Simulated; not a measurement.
Values are calculated unless marked as measured or tabulated.
Pa3+, 88 electrons, occupied as [Rn] 5f2. Code: a radial shooting solver on a logarithmic mesh with Libxc functionals. Model: scalar-relativistic Kohn-Sham, PBE, spin-polarised, spherical densities, point nucleus; open shells are filled with parallel spins first (spin-orbit coupling, left out, can overturn this in heavy ions).

X-ray form factor f0, the Fourier transform of the density (f0(0) = 88):

| sin(theta)/lambda (1/angstrom) | f0 (electrons) |
|---|---|
| 0.05 | 87.056 |
| 0.1 | 84.431 |
| 0.15 | 80.649 |
| 0.2 | 76.323 |
| 0.25 | 71.955 |
| 0.3 | 67.842 |
| 0.4 | 60.710 |
| 0.5 | 54.795 |
| 0.6 | 49.687 |
| 0.8 | 41.278 |
| 1 | 34.875 |
| 1.25 | 28.712 |
| 1.5 | 23.832 |
| 2 | 17.321 |

The calculation behind this needed 0.52 s on one thread (processor not recorded).
